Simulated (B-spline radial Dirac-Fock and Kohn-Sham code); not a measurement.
# Dipole and non-dipole photoemission parameters of Db 4d5/2

System: neutral dubnium, 1s2 2s2 2p6 3s2 3p6 3d10 4s2 4p6 4d10 4f14 5s2 5p6 5d10 5f14 6s2 6p6 6d3 7s2 (predicted ground configuration); threshold 1193.3 eV (orbital energy of the model). Method: Dirac-Hartree-Slater photoionisation with a Latter tail; cross sections with all multipoles, angular parameters from the dipole term and its interference with E2. Computed with an atomic code on a B-spline grid.

```csv
hν (eV),σ (kb),β,γ,δ
1253.6,309,-0.068,-0.076,-0.053
1486.9,283,0.174,0.040,0.216
2984.4,103,1.213,-0.031,0.010
3180,91.1,1.247,-0.053,0.010
4000,?,?,?,?
4070,54.8,1.336,-0.052,0.019
5414.7,28.6,1.376,0.108,0.039
7230,14.0,1.371,0.413,0.065
11700,3.71,1.285,1.123,0.128
12000,3.44,1.278,1.165,0.132
15000,1.77,1.215,1.545,0.174
```

Question: Give the values at 4000 eV.

Answer: σ = 56.9 kb, β = 1.332, γ = -0.057, δ = 0.018.
